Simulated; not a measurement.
The numbers below are computed, except where a source is named.
Dispersion coefficients C6 (hartree bohr^6) between ground-configuration atoms and ions, from the Casimir-Polder integral (3/pi) of alpha_A(iw) alpha_B(iw). Code: a radial shooting solver on a logarithmic mesh with Libxc functionals. Model: non-relativistic Kohn-Sham, exchange-only LDA, spin-polarised, spherical densities, point nucleus; open shells are filled with parallel spins first. Response by self-consistent Sternheimer equations with the Hartree and adiabatic exchange-only LDA kernel. For heavy and open-shell atoms this level of theory can miss by tens of per cent.

\begin{tabular}{lrrrrrr}
C6 & Be & Cr & S & K+ & O+ & C \\ \hline
Be & 295.1 &  &  &  &  &  \\
Cr & 425.0 & 617.5 &  &  &  &  \\
S & 201.3 & 293.1 & 163.1 &  &  &  \\
K+ & 63.59 & 95.96 & 60.03 & 25.70 &  &  \\
O+ & 29.49 & 44.59 & 27.73 & 11.92 & 5.542 &  \\
C & 125.4 & 182.5 & 100.4 & 36.59 & 16.91 & 61.79 \\
\end{tabular}

Static polarisabilities (bohr^3): Be ([He] 2s2) 47.13, Cr ([Ar] 3d5 4s1) 73.11, S ([Ne] 3s2 3p4) 23.24, K+ ([Ar]) 5.918, O+ ([He] 2s2 2p3) 2.785, C ([He] 2s2 2p2) 14.87. The combination rule 2 Ca Cb / ((alpha_b/alpha_a) Ca + (alpha_a/alpha_b) Cb) gives 177.7 for C-Cr, against 182.5 from the integral.

Timing: 6 timed runs behind this took 0.28 to 1.2 s of wall time each (median 0.66 s), on one thread (processor not recorded).
